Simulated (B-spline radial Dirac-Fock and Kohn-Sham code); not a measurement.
# 6p3/2 photoionisation of Es³⁺ near threshold

System: the Es³⁺ ion in the configuration [Rn] 5f9 6d1 (not the ground configuration). The computed 6p3/2 threshold is 57.13 eV; without correlation, outer thresholds are uncertain by 1 to 2 eV. With an open shell the threshold is an average over the terms of the final ion.

Input of the calculation (task.json; shells as n, l, electrons):

```json
{"items": [{
  "Z": 99,
  "q": 3,
  "cfg": [[1, 0, 2], [2, 0, 2], [2, 1, 6], [3, 0, 2], [3, 1, 6], [3, 2, 10], [4, 0, 2], [4, 1, 6], [4, 2, 10], [4, 3, 14], [5, 0, 2], [5, 1, 6], [5, 2, 10], [5, 3, 9], [6, 0, 2], [6, 1, 6], [6, 2, 1]],
  "A": 252,
  "rrms": 5.8505,
  "do": ["binding", "quiet", "photo", "scan"],
  "hv": [21.22, 33.7, 54.3, 150, 300, 600, 800, 903.0, 905.0, 1253.6, 4000, 6760.0, 7840.0, 12000, 20600.0, 54000.0]
}]}
```

Launch: `python xray_run.py task.json out`

The computed values come from a B-spline atomic structure program: the independent-particle Dirac-Slater model, thresholds from Dirac-Fock. Interchannel coupling and autoionising resonances are not included, so magnitudes near threshold are approximate.

| kinetic energy (eV) | σ (Mb) | β |
| --- | --- | --- |
| 1.5 | 1.63 | 1.80 |
| 2.3 | 1.55 | 1.80 |
| 3.7 | 1.45 | 1.78 |
| 5.7 | 1.30 | 1.74 |
| 9.0 | 1.12 | 1.67 |
| 14.0 | 0.905 | 1.53 |
| 21.9 | 0.630 | 1.27 |
| 34.2 | 0.439 | 0.92 |
| 53.5 | 0.281 | 0.40 |
| 83.7 | 0.174 | -0.12 |
| 130.9 | 0.109 | -0.36 |
| 204.6 | 0.0694 | -0.25 |
| 319.9 | 0.0446 | 0.07 |

The cross section shows no minimum in this range. It is largest at the lowest energy, 1.63 Mb. β ranges from -0.36 (at 130.9 eV) to 1.80.
